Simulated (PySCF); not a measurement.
H2GaI, singlet, at a GFN2-xTB geometry (such geometries of metal compounds can be far from the true shape) (core potentials on I).

PySCF was given this input:
```python
from pyscf import gto, scf, dft, solvent

mol = gto.M(
    atom='''
Ga   -0.81342285   -1.26249753    0.20282962
H    -0.36640752   -2.28285017    1.28436501
H    -2.07074385   -1.49980429   -0.67665344
I     0.52175962    0.80981279   -0.13010245
''',
    basis='def2-svp',
    ecp={'I': 'def2-svp'},
    verbose=4,
)

mf = dft.RKS(mol)
mf.xc = 'b3lyp'
mf = mf.PCM()
mf.with_solvent.method = 'C-PCM'
mf.with_solvent.eps = 4.7113
mf.kernel()
mf.analyze()
```

What does this run give for the total energy, nuclear repulsion energy, HOMO energy, dipole moment, number of basis functions?


```
Quantity                             Value
-------------------------  ---------------
total energy               -2223.691472 Ha
nuclear repulsion energy       193.7183 Eh
HOMO energy                       -7.16 eV
dipole moment                       1.66 D
number of basis functions               68
```
